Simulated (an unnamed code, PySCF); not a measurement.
Gas-phase reaction 3 R1 + R2 → P1, each structure at its B3LYP-D3(BJ)/def2-TZVP stationary point, reached from a drawn start (curvature not checked).
P1, ClH7O3 (SMILES Cl.O.O.O) (charge 0, multiplicity 1):
```xyz
11

Cl     2.51576     0.11285     0.09091
H      1.48111     1.01226     0.07326
O      0.24811     1.91461     0.06477
H     -0.53972     1.30901     0.09452
H      0.17394     2.43390    -0.74323
O     -1.68001     0.07087     0.10381
H     -1.14637    -0.75608     0.05891
H     -2.24782    -0.01148     0.87628
O      0.08672    -1.99795     0.02497
H      0.93519    -1.52364     0.10393
H      0.17309    -2.56455    -0.74852
```
R1: H2O (SMILES O), charge 0, multiplicity 1.
R2: HCl (SMILES Cl), charge 0, multiplicity 1.

P less R. No zero-point or thermal terms. One arrangement of each flexible species, with no search for the lowest. No counterpoise correction.

Cores are frozen in the correlated methods.

Run with the unnamed code (Gaussian orbitals); PySCF for the D3/D4 terms. No computed number here is a measurement.

PBE/def2-TZVPPD gives -115.8 kJ/mol for the reaction energy.

### Question
Predict the shift from PBE, with its sign, for: PBE-D3(BJ)/def2-TZVPPD, r2SCAN/def2-TZVPPD, B3LYP/def2-TZVPPD, wB97M-V/def2-TZVPPD, B2PLYP/def2-TZVPPD, MP2/aug-cc-pV(Q+d)Z, CCSD(T)/aug-cc-pV(T+d)Z.

### Answer
PBE-D3(BJ)/def2-TZVPPD -10.6; r2SCAN/def2-TZVPPD -0.6; B3LYP/def2-TZVPPD 21.1; wB97M-V/def2-TZVPPD 13.7; B2PLYP/def2-TZVPPD 18.0; MP2/aug-cc-pV(Q+d)Z 9.3; CCSD(T)/aug-cc-pV(T+d)Z 13.4 kJ/mol. 5 of 7 lie above PBE; the widest gap is to B3LYP/def2-TZVPPD.

The unnamed code is a program for electronic structure.
